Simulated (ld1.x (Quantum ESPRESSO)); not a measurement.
technetium: TM pseudisation with LDA (PZ), scalar-relativistic reference atom.

- Element: Tc (Z = 43)
- Generator: ld1.x (Quantum ESPRESSO) 7.5
- Type: norm-conserving Troullier–Martins (Kleinman–Bylander form)
- Functional: LDA (PZ)
- Relativity: scalar-relativistic
- Frozen core: [Ar] 3d10
- Valence charge: 15
- Reference configuration: 4s2 4p6 4d5 5s2 5p0
- Partial waves: 4s (bound): rc 1.45 bohr; 4d (bound): rc 1.90 bohr; 4p (bound): rc 1.35 bohr
- Local potential: the p channel
- Core correction: none

Occupied shells without a wave of their own: 5s. They enter only through the test configuration that unscreens the potential.

All-electron outer shells of the reference configuration (LDA (PZ), scalar-relativistic, ld1.x):

| shell | level (eV) | outermost node (bohr) | outermost maximum (bohr) |
| --- | --- | --- | --- |
| 3p | -415.60 | 0.16 | 0.36 |
| 3d | -250.19 | – | 0.31 |
| 4s | -73.39 | 0.50 | 0.95 |
| 4p | -45.40 | 0.51 | 1.03 |
| 4d | -6.81 | 0.50 | 1.27 |
| 5s | -5.27 | 1.28 | 2.72 |
| 5p | -1.53 | 1.45 | 3.63 |

Results:

* Cutoffs needed: 90 Ry and 140 Ry (the cutoffs (Ry, on a coarse ladder) from which the occupation-weighted sum of valence levels, in a spherical-Bessel basis at the reference potential, stays within 10 and 1 mRy of its value at 400 Ry)
* Ghost test: no extra level below or beside the all-electron valence levels (s, d, p, f tested) (spherical-Bessel basis up to 400 Ry, 20 bohr box)
* Largest excitation error: -1244 meV (all-electron minus pseudo) for 4s2 4p6 4d3 5s0 5p0, out of 7 test configurations

Generation and tests took about 1.6 s on one core of a shared server CPU.
